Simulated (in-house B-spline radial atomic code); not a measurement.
Radial electron density of Es³⁺, [Rn] 5f9 8g1. Computed with a radial B-spline atomic code at the basis-set limit: Dirac-Hartree-Fock, average of configuration, Fermi nucleus of rms radius 5.85048 fm.

Columns: r (bohr), 4πr²n(r) (electrons per bohr), bar.

```
0.000202    3.913 #
0.000265     5.86 #
0.000349    8.683 ##
0.000458    12.63 ###
0.000602    18.16 ####
 0.00079    25.74 ######
 0.00104    36.08 ########
 0.00136     49.3 ###########
 0.00179    66.42 ###############
 0.00235     86.8 ####################
 0.00309    109.7 #########################
 0.00406    132.3 ##############################
 0.00533    150.6 ##################################
 0.00701    160.2 ####################################
 0.00921      158 ####################################
  0.0121    147.1 #################################
  0.0159    139.1 ###############################
  0.0209      148 #################################
  0.0274    174.3 #######################################
   0.036    194.7 ############################################
  0.0473    183.5 #########################################
  0.0621      160 ####################################
  0.0816    171.3 #######################################
   0.107      193 ############################################
   0.141    158.8 ####################################
   0.185      124 ############################
   0.243    142.2 ################################
   0.319    121.3 ###########################
   0.419    65.21 ###############
   0.551    49.98 ###########
   0.724    43.25 ##########
   0.951    27.31 ######
    1.25    16.37 ####
    1.64    8.265 ##
    2.16      2.5 #
    2.83   0.3955 
    3.72  0.04744 
    4.89  0.02016 
    6.42 0.0002232 
    8.43  0.03054 
    11.1 0.0002169 
    14.6  0.04366 
    19.1 0.005626 
    25.1  0.08281 
      33  0.01054 
    43.3 6.224e-05 
    56.9 1.032e-08 
    74.8 2.077e-14
```

On this grid the curve has 7 maxima, near 0.00701, 0.036, 0.107, 0.243, 8.43, 14.6, 25.1 bohr.

The 5f5/2 radial function P(r) = rR(r), positive near the nucleus, with its small component Q(r) (sign convention: Q ≈ (P' + κP/r)/2c):

```json
{"r (bohr)": "0.0159", "P": "0.001311", "Q": "0.001674"}
{"r (bohr)": "0.0274", "P": "0.007927", "Q": "0.006063"}
{"r (bohr)": "0.0473", "P": "0.04169", "Q": "0.01804"}
{"r (bohr)": "0.0816", "P": "0.1685", "Q": "0.0386"}
{"r (bohr)": "0.141", "P": "0.4408", "Q": "0.04744"}
{"r (bohr)": "0.243", "P": "0.5191", "Q": "0.01575"}
{"r (bohr)": "0.419", "P": "-0.2123", "Q": "-0.02247"}
{"r (bohr)": "0.724", "P": "-1.039", "Q": "-0.01861"}
{"r (bohr)": "1.25", "P": "-0.8026", "Q": "-0.003844"}
{"r (bohr)": "2.16", "P": "-0.2423", "Q": "4.118e-05"}
{"r (bohr)": "3.72", "P": "-0.02222", "Q": "6.516e-05"}
```

The run behind this took 4.9 s on one thread (processor not recorded).
